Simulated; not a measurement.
Reactions of CH$_{6}$BFSi, SMILES `B[SiH2]CF`.

Gas-phase electronic energies from the program, PBE0-D4/def2-TZVP geometries. CCSD(T)/CBS is the MP2 limit (def2-TZVPP, def2-QZVPP) plus CCSD(T) − MP2 in def2-TZVPP, frozen cores. This one scheme is used for every species. DFT in def2-TZVPP. B3LYP here is the variant with VWN-RPA as its local correlation; programs differ in this. Elements past krypton have def2 core potentials. For Br, Ge, I outer-core shells are correlated without core-valence functions, which leaves a few kJ/mol of doubt a bond. Scalar relativity is left out up to krypton. One conformer a species, not always the lowest.

```
                                                                  reaction  HF/CBS(def2) (kJ/mol)  B3LYP-D4 (kJ/mol)  ωB97X-V (kJ/mol)  CCSD(T)/CBS(def2) (kJ/mol)
        `B[SiH2]CF` + `[CH3][GeH3]` → `B[SiH2][CH2][GeH3]` + fluoromethane                    -20                -19               -19                         -25
                           `B[SiH2]CF` + HCl → `B[SiH2]Cl` + fluoromethane                   -133               -116              -116                        -117
                                      `B[SiH2]CF` + HI → `FC[SiH2]I` + BH₃                   -113               -101              -100                        -107
                                     `B[SiH2]CF` + H–F → `FC[SiH2]F` + BH₃                   -181               -152              -150                        -147
                                   `B[SiH2]CF` + `CI` → `FC[SiH2]CI` + BH₃                    -16                -18               -17                         -23
                                               `B[SiH2]CF` → `CB(F)[SiH3]`                   -265               -272              -269                        -274
`B[SiH2]CF` + `S[CH]1N=[CH][GeH2]1` → `FC[SiH2]BS` + `[CH]1=N[CH2][GeH2]1`                   -151               -163              -161                        -162
              `B[SiH2]CF` + `O[SiH2]F` → `B[SiH2]O[SiH2]F` + fluoromethane                   -148               -126              -122                        -125
                                    `B[SiH2]CF` + HBr → `B[SiH2]CBr` + H–F                    -33                -43               -42                         -59
 `B[SiH2]CF` + `O[SiH2]O[Si](O)(O)O` → `O[SiH2][SiH2]CF` + `BO[Si](O)(O)O`                      1                -15               -11                          -8
```

Largest T1 diagnostic: 0.014, for `FC[SiH2]BS`.

Wall times of runs on species here (2 to 13 atoms): PBE0-D4/def2-TZVPP single point (24 runs), 0.15 to 6 s each on 2 to 4 threads, plus one NVIDIA H100 GPU for one of the runs; CCSD(T)/def2-QZVPP single point (7 runs), 0.75 to 63 s each on 2 to 4 threads; MP2/def2-QZVPP single point (17 runs), 3.6 to 56 s each on 2 to 4 threads, plus one NVIDIA H100 GPU for 2 of the runs; CCSD(T)/def2-TZVPP single point (24 runs), 0.25 s to 5 min each on 2 to 4 threads, plus one NVIDIA H100 GPU for 2 of the runs. They ran on various AMD EPYC and Arm Neoverse processors (where recorded). Some hosts and some GPUs were shared, and the program was a development build.
